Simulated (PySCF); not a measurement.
NICS in rings of unrelated molecules.

NICS = −σ at a ghost point: NICS(0) at the centroid of the ring atoms, NICS(1) 1 Å to either side along the normal of their mean plane, zz for the tensor component along that normal. Level: GIAO PBE0/pcSseg-1 (PySCF, non-relativistic, gas phase) on the GFN2-xTB geometries, one conformer each. Atom numbers follow the mapped SMILES.

Question: Order these rings by mean NICS(1)zz, lowest (most negative) first (ppm).
A. ring C2–C3–O4–C5–C6–O8 in `[F:1][C:2]1=[CH:3][O:4][CH:5]=[C:6]([F:7])[O:8]1`
B. ring C2–C3–O4–C5 in `[CH3:1][C@@H:2]1[CH2:3][O:4][C:5]1=[S:6]`
C. ring C2–C3–C4–O5–C6 in `[F:1][C:2]1=[CH:3][CH2:4][O:5][C@H:6]1[CH2:7][C:8]([F:9])([F:10])[F:11]`
D. ring C1–C2–C3–N4–C8–C9 in `[cH:1]1[cH:2][cH:3][n:4]2[cH:5][n:6][cH:7][c:8]2[cH:9]1`
E. ring Si4–N5–Si6–C7–Si8 in `[CH3:1][O:2][CH2:3][Si@H:4]1[NH:5][SiH2:6][CH2:7][SiH2:8]1`
F. ring N3–C4–P5–C6–C8 in `[CH2:1]=[CH:2][n:3]1[cH:4][p:5][c:6]([SiH3:7])[cH:8]1`

Answer: F (-24.8), D (-17.4), C (-3.1), E (-1.1), B (0.8), A (16.2).

```
                   SMILES                                                       ring  NICS(0)  NICS(1)  NICS(1)zz   HOMA  rms pucker (Å)  ring atoms with four or more neighbours
       C=Cn1cpc([SiH3])c1    5-membered ring with N and P; formal bonds all aromatic    -10.4    -10.4      -24.8   0.75            0.00                                        0
            c1ccn2cncc2c1          6-membered ring with N; formal bonds all aromatic     -5.5     -7.4      -17.4   0.78            0.00                                        0
   FC1=CCO[C@H]1CC(F)(F)F    5-membered ring with O; formal bonds 1 double, 4 single     -6.4     -2.5       -3.1      –            0.04                                        2
COC[Si@H]1N[SiH2]C[SiH2]1   5-membered ring with N and 3 Si; formal bonds all single     -4.9     -2.9       -1.1      –            0.01                                        4
           C[C@@H]1COC1=S            4-membered ring with O; formal bonds all single      1.8     -1.4        0.8      –            0.01                                        2
           FC1=COC=C(F)O1  6-membered ring with 2 O; formal bonds 2 double, 4 single      3.6      3.4       16.2  -0.81            0.00                                        0
```

NICS(0) gives another order. The isotropic NICS(1) gives another order. HOMA uses Krygowski's 1993 parameters; it is left out where a ring has a four-coordinate atom, a triple bond, no multiple bond or a kind of bond without parameters. NICS(1) and NICS(1)zz are means over the two faces.

Time and hardware: 6 timed runs behind this (PBE0/pcSseg-1 NMR shielding; inputs of 10 to 21 atoms) needed 13 to 81 s of wall time each (median 37 s), on one thread of Arm Neoverse N1 or Arm Neoverse V1 (where recorded). Some machines were shared with other jobs, which can slow a run.
